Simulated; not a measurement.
Zero-point energy: HF/STO-3G against CCSD(T) for 6 alkali and alkaline-earth species (kcal/mol; each level at its own relaxed geometries; where no basis is named, def2-TZVP; correlated levels with the program's default frozen cores; DFT functionals carry a dispersion term only where D3 is named; B3LYP without a tag has the VWN-RPA local term).

```tsv
species	quantity	HF/STO-3G	B3LYP/6-31G*	CCSD(T)	HF/STO-3G − CCSD(T)
BeHCl, singlet	harmonic zero-point energy	6.88	5.84	5.81	+1.07
MgHF, singlet	harmonic zero-point energy	6.28	4.38	4.34	+1.93
Li(OH), singlet	harmonic zero-point energy	10.70	7.74	8.18	+2.52
[Be(Me)]+, singlet	harmonic zero-point energy	26.49	22.29	22.15	+4.34
Li(Me), singlet	harmonic zero-point energy	26.10	21.19	20.90	+5.20
[Mg(Me)]+, singlet	harmonic zero-point energy	26.93	22.00	21.68	+5.25
```

Over these rows HF/STO-3G lies above CCSD(T) in 6 and below it in 0. Mean signed difference +3.39 kcal/mol (median +3.43), mean absolute 3.39 kcal/mol. Range: +1.07 (BeHCl, singlet) to +5.25 ([Mg(Me)]+, singlet); the mean absolute value is 24.5 % of the mean CCSD(T) value.

CCSD(T) is a level with limits of its own, so these are differences from it and not errors. How the rows were picked: each rests on the lowest structure that CCSD(T) found for a species, here main-group singlets alone, and only if it has the bonds drawn (isomer and cluster sets apart). 8 such values of this class stand on points that pass the checks (modes over 15 cm⁻¹, clear bonding, no singlet with degenerate open orbitals and, where defined, T1 under 0.022 for singlets or 0.03 for open shells and <S²> within 0.1 of the pure value); d metals and atoms beyond krypton are not taken. For 6 of them HF/STO-3G reaches like points (same bonds, angles within 12°, torsions within 30°, angle sums at three-coordinate atoms within 8°) that pass too; the other 2 are left out, so the spread may be understated. All of them are shown. Differences are taken before rounding.

[Mg(Me)]+, singlet: The log notes that the restricted HF determinant, a minimum among restricted ones, is lowered by spin polarisation, as is common in HF with low-lying triplets, stretched bonds or diradicals.
